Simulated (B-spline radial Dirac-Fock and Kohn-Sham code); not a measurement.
The computed values come from a radial B-spline solver: ΔSCF Dirac-Fock with Breit, self-energy and vacuum polarisation, finite nucleus, configuration average. Free atoms and ions in their tabulated ground configurations, energies from the vacuum level.

Q: Order these levels by binding energy, lowest first.
A. Db²⁺ 3d3/2
B. Cm 3d3/2
C. Es⁺ 3p1/2
D. Re⁷⁺ 3s
E. Th²⁺ 3s
F. Tb⁴⁺ 2p3/2

A: D (3051.8 eV), B (4235.7 eV), E (5208.4 eV), A (5505.4 eV), C (6578.2 eV), F (7576.4 eV).

Q: Order these levels by binding energy, lowest first.
A. Si 2p1/2
B. Cf²⁺ 5d5/2
C. U⁶⁺ 6p1/2
D. Pt⁴⁺ 4f7/2
E. No⁶⁺ 6p3/2
F. Bi⁴⁺ 4f7/2

A: C (100.4 eV), E (103.3 eV), A (108.4 eV), D (132.6 eV), B (148.1 eV), F (207.4 eV).

Q: Order these levels by binding energy, lowest first.
A. Mc 6d5/2
B. Tb⁺ 5p1/2
C. N 2s
D. No 6p3/2
E. Fm²⁺ 5f
F. Ra 6s

A: E (23.38 eV), A (23.80 eV), C (24.43 eV), D (26.48 eV), B (38.69 eV), F (42.33 eV).
